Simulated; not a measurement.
One geometry of `C[O][W]([F])([F])(=[S])[Cl]`, several functionals.

```yaml
crystal:
  periodic: [false, false, false]
  atoms:
    - {symbol: C, position_ang: [0.414607, -1.726091, 0.084868]}
    - {symbol: O, position_ang: [-0.253546, -0.524299, 0.324933]}
    - {symbol: W, position_ang: [-0.431399, 1.262246, -0.034623]}
    - {symbol: F, position_ang: [-1.979260, 0.892559, -1.005338]}
    - {symbol: F, position_ang: [-0.303886, 2.733362, -1.162442]}
    - {symbol: S, position_ang: [-1.008711, 2.090538, 1.810666]}
    - {symbol: Cl, position_ang: [1.875188, 1.324190, -0.094741]}
    - {symbol: H, position_ang: [1.480323, -1.515839, -0.054279]}
    - {symbol: H, position_ang: [0.276518, -2.383149, 0.945409]}
    - {symbol: H, position_ang: [0.013264, -2.204818, -0.811554]}
basis:
  gaussian: {orbitals: def2-TZVPP}
hamiltonian: {xc: {name: BHLYP}, dispersion: d4}
output: {orbitals: {seedname: orbitals}}
```

```sh
$ dft run in.yaml --threads 4 --pin off --events-out ev --progress --plain --max-ram 11315MiB
```

Output, abridged:

```
Functional definition: BHLYP
  name "BHLYP"
  cite "Becke, J. Chem. Phys. 98, 1372 (1993) doi:10.1063/1.464304"
  cite "Becke, Phys. Rev. A 38, 3098 (1988) doi:10.1103/PhysRevA.38.3098"
  cite "Lee, Yang & Parr, Phys. Rev. B 37, 785 (1988) doi:10.1103/PhysRevB.37.785"
  parameter a = 0.5
  exchange = (1 - a)*b88_x + a*exact_x
  correlation = lyp_c
2078 factors; their error is unknown
mean field evaluation 1: about -33743.2996 eV, gradient 7.6e1 eV
mean field evaluation 2: about -33691.3928 eV, gradient 1.9e2 eV
mean field evaluation 4: about -33753.2408 eV, gradient 1.2e1 eV
mean field evaluation 8: about -33753.5719 eV, gradient 9.5e-2 eV
mean field evaluation 16: about -33753.7481 eV, gradient 7.1e-4 eV
mean field -33753.74805946 eV, -1240.4273620731 hartree, gradient 5.1e-5 eV, S^2 0.000000; 0 other end points of the search recorded, 0 dependent functions left out
reference -33753.74825928 eV, -1240.4273694163 hartree; 41, 41 occupied and 265, 265 virtual orbitals, 2078 factors
Total energy: -33754.21859216 eV, -1240.4446538307 hartree
```

It took 11 s on 4 threads of an Intel Xeon Platinum 8259CL on a shared host, with 1.3 GiB of host memory at the peak.

The same input with `hamiltonian: {xc: lda}` (abridged; 3.6 s):

```
Functional definition: SPW92
mean field evaluation 16: about -33623.1744 eV, gradient 3.3e-2 eV
mean field -33623.17438510 eV, -1235.6288680462 hartree, gradient 6.3e-5 eV, S^2 0.000000
Total energy: -33623.17442771 eV, -1235.6288696123 hartree
```

Changing it to `hamiltonian: {xc: pbe, dispersion: d4}` and forces (abridged; 6 s):

```
Functional definition: PBE
mean field evaluation 16: about -33745.0670 eV, gradient 2.9e-2 eV
mean field -33745.06695101 eV, -1240.1083372218 hartree, gradient 3.4e-5 eV, S^2 0.000000
Total energy: -33745.39586037 eV, -1240.1204244176 hartree
Atom 0 force     0.013371    -0.107937    -0.010442 eV/Å
Atom 1 force    -0.083037    -0.452826     0.237163 eV/Å
Atom 2 force     0.262241     0.112170    -0.260391 eV/Å
Atom 3 force    -0.494360    -0.128580    -0.291107 eV/Å
Atom 4 force     0.043252     0.503910    -0.369077 eV/Å
Atom 5 force    -0.239372     0.331143     0.748980 eV/Å
Atom 6 force     0.336186    -0.007909     0.000672 eV/Å
Atom 7 force     0.244653     0.041482    -0.038883 eV/Å
Atom 8 force    -0.016239    -0.165680     0.181718 eV/Å
Atom 9 force    -0.066695    -0.125773    -0.198634 eV/Å
Dipole moment:     0.146707    -0.748674     0.075690 e Å
```

The same input with `hamiltonian: {xc: {name: r2SCANh}, dispersion: d4}` (abridged; 13 s):

```
Functional definition: r2SCANh
mean field evaluation 16: about -33756.4816 eV, gradient 2.5e-3 eV
mean field -33756.48161674 eV, -1240.5278184503 hartree, gradient 4.8e-5 eV, S^2 0.000000
Total energy: -33756.56814508 eV, -1240.5309983082 hartree
```

With the line `hamiltonian: {xc: {name: B97M-V}}` (abridged; 20 s):

```
Functional definition: B97M-V
mean field evaluation 16: about -33753.5996 eV, gradient 3.8e-3 eV
mean field -33753.59958309 eV, -1240.4219056671 hartree, gradient 5.6e-5 eV, S^2 0.000000
Total energy: -33753.59964859 eV, -1240.4219080741 hartree
```

With the line `hamiltonian: {xc: {name: wB97X-V}}` (abridged; 19 s):

```
Functional definition: wB97X-V
mean field evaluation 16: about -33754.1505 eV, gradient 2.2e-3 eV
mean field -33754.15050506 eV, -1240.4421516760 hartree, gradient 3.4e-5 eV, S^2 0.000000
Total energy: -33754.15050286 eV, -1240.4421515952 hartree
```
